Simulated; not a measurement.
At LXXXIV, 2 electrons, occupied as [He].

Calculated with a radial shooting solver on a logarithmic mesh with Libxc functionals: non-relativistic Kohn-Sham, PBE, spin-polarised, spherical densities, point nucleus; relativity is left out, which matters for an element this heavy.

Energy parts (Ry):
part                       energy
total                 -14341.8668
kinetic                14341.7700
electron-nucleus      -28791.5195
Hartree                  211.5611
exchange-correlation    -103.6784

Orbitals (lengths in bohr, moments of r in powers of bohr):
orbital,occ.,eigenvalue (Ry),<r^2>
1s,2,-7079.386,0.0004195
2s,0,-1746.577,0.005946
2p,0,-1737.954,0.004283

The highest occupied level is 1s at -96320 eV. Summed over all electrons, <r^2> = 0.0008391 bohr^2, which gives a Langevin (diamagnetic) susceptibility term of -0.000665 x 10^-6 cm^3/mol. For comparison, the ionisation energy in NIST's Atomic Spectra Database is 107930.0 eV (theoretical). In exact Kohn-Sham theory the highest level is minus the ionisation energy, but local and semilocal functionals leave it too shallow, through self-interaction and a potential that decays too fast; potentials with the right tail come closer. Virial ratio -V/T = 2.00001.

Timing: the calculation behind this took 0.07 s on one thread (processor not recorded).
